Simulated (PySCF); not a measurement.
Cost against size for one kind of job: PySCF 2.14.0, density-fitted response routines, GIAO PBE0/pcSseg-1 NMR shielding, non-relativistic, gas phase; work: shieldings, ring-centre shieldings, charges and field gradients. Hardware: Arm Neoverse N1, one thread, shared host. The host was shared with other jobs, so the times are rough.

| species (SMILES) | atoms | electrons | basis functions | SCF cycles | wall time |
| --- | --- | --- | --- | --- | --- |
| N#Cc1sc(=S)sc1Cl | 9 | 96 | 181 | 15 | 45 s |
| C[C@@H]1[SiH2]C[C@@H]1[AsH2] | 17 | 82 | 188 | 12 | 56 s |
| C#C[C@H]1C/C(=C/F)C1=C | 16 | 64 | 188 | 14 | ? |
| [CH2-]S(=O)(=O)Cn1cccc1 | 18 | 84 | 217 | 14 | 90 s |
| CS[Si@@H]1C=C[SiH2]C(F)=C1 | 18 | 92 | 219 | 14 | 71 s |
| O=COC1=[CH][GaH2-][O+]([SiH3])C1 | 18 | 102 | 229 | 13 | 90 s |
| CC[Si@@H]1O[SiH2]O[Si@@H](N)O1 | 20 | 96 | 229 | 13 | 93 s |
| CN[Si@@H]1O[SiH2]O[Si@@H](C)O1 | 20 | 96 | 229 | 13 | 92 s |
| N[Si@@]1(O[SiH3])CC[Si@@H](O)O1 | 20 | 96 | 229 | 14 | ? |
| N[SiH]1OC[SiH2]O[SiH2]CO1 | 20 | 96 | 229 | 13 | 93 s |
| [SiH3]O[SiH2]N[SiH]1OCCO1 | 20 | 96 | 229 | 13 | 91 s |
| PP(=S)(C1CC1)C1CC1 | 21 | 94 | 234 | 14 | 94 s |
| CC[SiH2]C1=CO[B@H-](C)[O+]=C1 | 23 | 84 | 242 | 14 | 2.1 min |
| CC(C)B1OCOC=C1[SiH3] | 23 | 84 | 242 | 14 | 1.7 min |

Question: Estimate the withheld figures.

Answer: `C#C[C@H]1C/C(=C/F)C1=C`: 46 s; `N[Si@@]1(O[SiH3])CC[Si@@H](O)O1`: 94 s.

Question: Which species took longest, and how many times the shortest run?

Answer: `CC[SiH2]C1=CO[B@H-](C)[O+]=C1`, at 2.1 min: about 2.8 times the shortest (45 s).
